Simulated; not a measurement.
Ionisation ladder of sulfur, from S I to S VIII. Each ion is in the ground configuration listed by NIST, and IE = E(next ion) - E(this ion). Calculated with a radial shooting solver on a logarithmic mesh with Libxc functionals: non-relativistic Kohn-Sham, r2SCAN, spin-polarised, spherical densities, point nucleus; open shells are filled with parallel spins first; meta-GGA in the generalised Kohn-Sham scheme.

| species | configuration | E (hartree) | IE, Delta-SCF (eV) | -e(HOMO) (eV) | HOMO | <r> HOMO (bohr) | IE, NIST (eV) | kind | error (eV) |
|---|---|---|---|---|---|---|---|---|---|
| S I | [Ne] 3s2 3p4 | -398.08208 | 9.953 | 5.888 | 3p down | 2.12 | 10.360 | exp. | -0.407 |
| S II | [Ne] 3s2 3p3 | -397.71630 | 23.852 | 18.472 | 3p up | 1.87 | 23.338 | exp. | +0.514 |
| S III | [Ne] 3s2 3p2 | -396.83974 | 35.161 | 29.382 | 3p up | 1.75 | 34.86 | semi-emp. | +0.301 |
| S IV | [Ne] 3s2 3p1 | -395.54760 | 47.047 | 41.045 | 3p up | 1.66 | 47.22 | semi-emp. | -0.175 |
| S V | [Ne] 3s2 | -393.81865 | 71.571 | 65.972 | 3s | 1.48 | 72.595 | exp. | -1.023 |
| S VI | [Ne] 3s1 | -391.18847 | 87.719 | 81.945 | 3s up | 1.42 | 88.053 | exp. | -0.334 |
| S VII | [Ne] | -387.96486 | 283.29 | 260.51 | 2p | 0.436 | 280.95 | exp. | +2.3 |
| S VIII | [He] 2s2 2p5 | -377.55405 | 329.76 | 306.34 | 2p down | 0.422 | 328.79 | exp. | +1.0 |

Reference values: NIST Atomic Spectra Database (exp. = measured, semi-emp. = semi-empirical, theory = theoretical value adopted there). Errors are taken from the NIST values before rounding. The ionisation energy per charge of the ion left behind rises most, in proportion, at S VII ([Ne]), from 14.620 to 40.470 eV. Against the entries that are not theoretical the mean signed error is -0.2 % and the largest -3.9 %. Open shells are spherical and high-spin; term and fine-structure splittings are not resolved.

Run times: 9 timed runs behind this took 0.09 to 5.7 s of wall time each (median 0.13 s), on one thread (processor not recorded).
